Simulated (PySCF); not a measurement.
Simulated absorption spectrum

Species: C4H4Cl2O2.
InChI=1S/C4H4Cl2O2/c1-8-3(2-5)4(6)7/h2H,1H3/b3-2-

Computed with TDDFT CAM-B3LYP/def2-SVPD, vertical, gas phase, core orbitals frozen in the response in PySCF 2.14.0, density-fitted response routines. The structure is a single GFN2-xTB conformer in the gas phase; no vibrational or solvent corrections. Torsions of this conformer, `[CH3:1][O:2]/[C:3](=[CH:4]\[Cl:5])[C:6](=[O:7])[Cl:8]`: C1–O2–C3–C4 -1°, O2–C3–C6–O7 -1°.

Computed states:

```csv
state,E (eV),f
S1,4.65,0.0000
S2,4.80,0.203
S3,5.90,0.0002
S4,6.23,0.0002
S5,6.55,0.047
S6,6.63,0.0000
S7,6.90,0.0019
S8,7.27,0.0007
```

Each state is given a Gaussian of 0.25 eV full width at half maximum, with ε(max) = 2.175×10⁸ f / Δν̃ (Δν̃ the width in cm⁻¹). The cross-section is σ = 3.8235×10⁻²¹ ε cm², given in Mb (10⁻¹⁸ cm²). The width is an assumption, not a result. The curve ends short of the highest state used, and states not computed would add to its high-energy end.

(1) What does the envelope look like, and where are its maxima?

(2) Coming from long wavelengths, where does ε first pass 100 L mol⁻¹ cm⁻¹?

(3) On this curve, what absorbance would a 10⁻⁴ mol/L sample give at 248 nm over a 1 cm path?

Answers

(1) 
(E (eV), σ (Mb)): (4.28, 0.00), (4.36, 0.02), (4.44, 0.27), (4.52, 2.57), (4.61, 16.78), (4.69, 48.82), (4.77, 80.50), (4.85, 75.25), (4.94, 35.38), (5.02, 9.90), (5.10, 1.57), (5.18, 0.14), (5.27, 0.00), (5.35, 0.00), (5.43, 0.00), (5.51, 0.00), (5.60, 0.00), (5.68, 0.01), (5.76, 0.03), (5.84, 0.06), (5.92, 0.07), (6.01, 0.05), (6.09, 0.06), (6.17, 0.12), (6.25, 0.45), (6.34, 2.78), (6.42, 9.16), (6.50, 17.41), (6.58, 18.79), (6.67, 10.46)

Maxima: 258 nm (4.80 eV), ε about 22000, made up of S2 (100%); 210 nm (5.90 eV), ε about 19, made up of S3 (99%); 189 nm (6.55 eV), ε about 5100, made up of S5 (100%) (ε in L mol⁻¹ cm⁻¹; maxima over ε = 5, shares over 10%).

(2) At about 278 nm (4.45 eV), 0.20 eV below S1.

(3) 248 nm is 4.999 eV, where ε is about 3800 L mol⁻¹ cm⁻¹, so A = ε c l ≈ 0.38 (Beer–Lambert, with the gas-phase spectrum and the assumed width).

Cost: the TDDFT CAM-B3LYP/def2-SVPD run behind this (12 atoms in its input) needed 51 s (wall time) on one thread of Arm Neoverse V1, with a peak memory of 0.96 GiB. The host was shared, so the time is rough.
